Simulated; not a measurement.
Values are calculated unless marked as measured or tabulated.
Species: Po. Configuration: [Hg] 6p4. Level of theory: Dirac Kohn-Sham, LDA (Slater exchange, Perdew-Zunger correlation), spin-unpolarised, spherical densities, finite nucleus; open shells fill j = l - 1/2 first; Fermi nuclear charge, rms radius 5.5628 fm (a radial shooting solver on a logarithmic mesh with Libxc functionals).

Normalised radial functions P(r) = r R(r) (large component), r in bohr:

```
   r/bohr * 5d5/2, o 6p1/2 (the largest magnitude, 1.04, reaches the edge; | marks zero, & curves that meet)
 0.002794                             &
 0.003787                             &
 0.005173                             *o
 0.007068                             *o
 0.009579                             *o
  0.01309                             * o
  0.01774                             |*o
  0.02423                             |* o
  0.03284                             | *o
  0.04486                             | o *
  0.06129                             o      *
  0.08306                          o  |        *
   0.1135                         o   |        *
   0.1538                           o |   *
   0.2101                        *    |  o
   0.2847                *            |     o
    0.389                  *          | o
   0.5314                       o     |  *
   0.7202                    o        |                  *
   0.9839                           o |                          *
    1.333                             |         o            *
    1.822                             |            *    o
    2.469                             |    *           o
    3.373                             |*          o
    4.608                             *     o
    6.245                             * o
    8.532                             &
```

5d5/2: eigenvalue -31.246 eV, 2 radial nodes at r = 0.179, 0.507 bohr, <r> = 1.20 bohr, 90 % of the charge inside 1.79 bohr. 6p1/2: eigenvalue -7.354 eV, 4 radial nodes at r = 0.0608, 0.179, 0.425, 1.03 bohr, <r> = 2.55 bohr, 90 % of the charge inside 3.84 bohr.

The calculation behind this took 0.15 s of wall time on one thread (processor not recorded).
